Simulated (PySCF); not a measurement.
A structure optimised at B3LYP-D3(BJ)/def2-SVP, used in a PySCF frequency run:

```xyz
10

C      2.7154    -0.0100     0.3087
C      1.5210    -0.1037     0.0820
B      0.0465    -0.2606    -0.2215
C     -0.9615     0.6148    -0.9951
N     -1.7762     0.5161     0.0175
C     -1.2013    -0.7374     0.6420
H      3.7681     0.0727     0.5092
H     -1.0725     1.3720    -1.7810
H     -1.7619    -1.6127     0.2893
H     -1.1744    -0.7237     1.7425
```
Charge 0, spin multiplicity 1.

**Question.** Write its SMILES and formula.

**Answer.** C#CB1C=NC1, C₄H₄BN

**Question.** What are its rotational constants (standard atomic weights)?

**Answer.** 11.436, 2.3301, 2.0320 GHz
